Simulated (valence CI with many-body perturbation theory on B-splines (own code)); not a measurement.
Energy levels of Cn XCI

Computed by valence CI with perturbative core correlation (CI+MBPT): four valence electrons over a frozen Dirac-Fock core [Ar], radial functions for each j: 7 s, 7 p, 8 d, 6 f, 4 g, 1 h, with the one-electron correlation potential Σ1, the two-electron term Σ2, the three-electron term Σ3, Breit, model QED; selected CI, second order for the rest, scaled by the run's own slope (own B-spline code, finite nucleus).

No measured spectrum was set against this ion. As an estimate, large intervals hold to a few tenths of a per cent, small ones and those within an open d or f shell to about a per cent. Excitations out of the core, of the other parity, are not computed and may begin above about 427 eV (a cautious bound); beyond it only levels of the ground parity were kept, without lifetimes. Only levels of the ground parity were solved; by the run's estimate the other parity begins above the list, which can be wrong where configurations are misplaced. The start configuration was taken from a lighter ion of the sequence.

Levels 1 to 5 of 5, with energies above the lowest level, (3d3/2^4) J=0. "Leading %" is the weight of the configuration and term that name the level; weights of strongly mixed levels are sums over their largest components and can fall short. In the jj column 3d3/2^4 stands for four electrons in 3d with j = 3/2.

```tsv
No.	Configuration	Term	J	E (× 10³ cm⁻¹)	Leading %	g	Leading jj
1	3d4	3P	0	0.00	62		3d3/2^4 (100 %)
2	3d4	5D	1	3947.2	50	1.473	3d3/2^3 3d5/2 (100 %)
3	3d4	1G	4	4070.4	28	1.023	3d3/2^3 3d5/2 (100 %)
4	3d4	1D	2	4161.2	23	1.139	3d3/2^3 3d5/2 (100 %)
5	3d4	3F	3	4197.5	33	1.059	3d3/2^3 3d5/2 (100 %)
```

The ionisation energy to 3d3 2D_3/2 of the next ion comes out as 14116 eV. All 5 levels together are meant to be complete up to 3441.4 × 10³ cm⁻¹.

Run time: the run behind this needed 15 s on one thread of Intel Xeon at 2.3 GHz. The host was shared, so the time is rough.
